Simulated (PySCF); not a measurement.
This PySCF input asks for the NMR shieldings of SMILES OB(O)[SiH2]C[SiH2]C[SiH3], C2H13BO2Si3; the geometry comes from GFN2-xTB.

```python
import basis_set_exchange as bse
import numpy as np
from pyscf import gto, dft
from pyscf.prop import nmr

atoms = """
O    -3.473040    0.403800    0.462577
B    -2.323747   -0.210246    0.832849
O    -1.645953    0.147081    1.953108
Si   -1.567928   -1.631729   -0.297770
C    -0.453740   -0.876030   -1.663888
Si    0.729447    0.486401   -1.072662
C     1.620400   -0.054089    0.513463
Si    2.874470    1.182821    1.203786
H    -3.803410    1.117538    1.015524
H    -1.999683    0.863839    2.487242
H    -2.555997   -2.486974   -0.989063
H    -0.724686   -2.593212    0.443997
H    -1.091718   -0.462040   -2.444380
H     0.112646   -1.677624   -2.135167
H    -0.036551    1.717692   -0.805332
H     1.708557    0.800604   -2.126885
H     0.863744   -0.251401    1.273127
H     2.121406   -1.005791    0.334795
H     2.216206    2.454611    1.517599
H     3.481389    0.661570    2.434676
H     3.939266    1.430123    0.227772
"""
names = dict.fromkeys(["O", "B", "Si", "C", "H"], "pcSseg-1")
basis = {el: gto.basis.parse(bse.get_basis(n, elements=[el], fmt="nwchem")) for el, n in names.items()}
mol = gto.M(atom=atoms, basis=basis, charge=0, verbose=0)
mf = dft.RKS(mol, xc="PBE0")
mf.grids.level = 2
mf.grids.alignment = dft.numint.BLKSIZE   # the property module wants whole blocks of grid points
mf.conv_tol = 1e-9
mf.kernel()

calc = nmr.RKS(mf)   # GIAO
C = mf.mo_coeff
Co = C[:, mf.mo_occ > 0]
resp = mf.gen_response(singlet=True, hermi=2)
def vind(x):   # induced exchange potential for any number of trial vectors
    d = np.einsum("pi,xij,qj->xpq", C, 2 * x.reshape(-1, C.shape[1], Co.shape[1]), Co, optimize=True)
    return np.einsum("xpq,pi,qj->xij", resp(d - d.transpose(0, 2, 1)), C, Co, optimize=True).ravel()
mo1, _ = nmr.rhf.solve_mo1(calc, with_cphf=vind)
sigma = calc.kernel(mo1)
for i, s in enumerate(sigma):   # ppm
    print("%2d %-2s %9.2f" % (i, mol.atom_pure_symbol(i), np.trace(s) / 3))
```

Problem. What does it print?

Solution. 
```
 0 O     188.00
 1 B      70.89
 2 O     186.73
 3 Si    432.33
 4 C     198.24
 5 Si    387.78
 6 C     198.94
 7 Si    424.50
 8 H      27.66
 9 H      27.75
10 H      27.67
11 H      27.81
12 H      31.85
13 H      31.62
14 H      27.61
15 H      27.24
16 H      31.16
17 H      32.02
18 H      27.94
19 H      27.60
20 H      27.85
```

These numbers come from an equivalent density-fitted implementation of the same equations, which agrees with the script to about 0.01 ppm for H and up to a few tenths of a ppm for heavy atoms, so last digits may differ.

Size and cost of the density-fitted run: 222 basis functions, 52 s wall time on 1 thread of an Arm Neoverse V1, shared host; peak memory 1.1 GiB.
